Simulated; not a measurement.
Bi II, 82 electrons, occupied as [Hg] 6p2. All-electron calculation, scalar-relativistic Kohn-Sham, XLYP, spin-polarised, spherical densities, finite nucleus; open shells are filled with parallel spins first (spin-orbit coupling, left out, can overturn this in heavy ions); Fermi nuclear charge, rms radius 5.5211 fm. Program: a radial shooting solver on a logarithmic mesh with Libxc functionals.

Normalised radial functions P(r) = r R(r), r in bohr:

| r | 5d down | 6p up | 6p down |
|---|---|---|---|
| 0.002233 | 0.0001 | 0.0035 | 0.0035 |
| 0.003076 | 0.0002 | 0.0059 | 0.0058 |
| 0.004269 | 0.0006 | 0.0099 | 0.0097 |
| 0.005927 | 0.0014 | 0.0164 | 0.0162 |
| 0.008228 | 0.0033 | 0.0266 | 0.0262 |
| 0.01133 | 0.0076 | 0.0412 | 0.0406 |
| 0.01573 | 0.0171 | 0.0611 | 0.0603 |
| 0.02183 | 0.0374 | 0.0833 | 0.0822 |
| 0.03007 | 0.0755 | 0.0986 | 0.0973 |
| 0.04174 | 0.1429 | 0.0914 | 0.0902 |
| 0.05794 | 0.2394 | 0.0417 | 0.0412 |
| 0.0798 | 0.3322 | -0.0475 | -0.0469 |
| 0.1108 | 0.3436 | -0.1303 | -0.1286 |
| 0.1538 | 0.1628 | -0.1086 | -0.1071 |
| 0.2135 | -0.2067 | 0.0522 | 0.0516 |
| 0.294 | -0.5024 | 0.1951 | 0.1925 |
| 0.4081 | -0.3772 | 0.1034 | 0.1018 |
| 0.5665 | 0.2155 | -0.1842 | -0.1820 |
| 0.7801 | 0.8231 | -0.3135 | -0.3088 |
| 1.083 | 1.0156 | -0.0674 | -0.0645 |
| 1.503 | 0.7587 | 0.3716 | 0.3686 |
| 2.07 | 0.3864 | 0.6531 | 0.6408 |
| 2.874 | 0.1276 | 0.6298 | 0.6204 |
| 3.99 | 0.0254 | 0.3841 | 0.3990 |
| 5.539 | 0.0025 | 0.1442 | 0.1589 |
| 7.627 | 0.0001 | 0.0308 | 0.0359 |
| 10.59 | 0.0000 | 0.0028 | 0.0037 |
| 14.7 | 0.0000 | 0.0001 | 0.0001 |

5d down: eigenvalue -34.763 eV, 2 radial nodes at r = 0.180, 0.511 bohr, <r> = 1.23 bohr, 90 % of the charge inside 1.85 bohr. 6p up: eigenvalue -11.828 eV, 4 radial nodes at r = 0.0681, 0.195, 0.463, 1.14 bohr, <r> = 2.79 bohr, 90 % of the charge inside 4.12 bohr. 6p down (empty): eigenvalue -10.824 eV, 4 radial nodes at r = 0.0681, 0.195, 0.463, 1.14 bohr, <r> = 2.85 bohr, 90 % of the charge inside 4.25 bohr.

Run time: the run behind this took 0.42 s of wall time on one thread (processor not recorded).
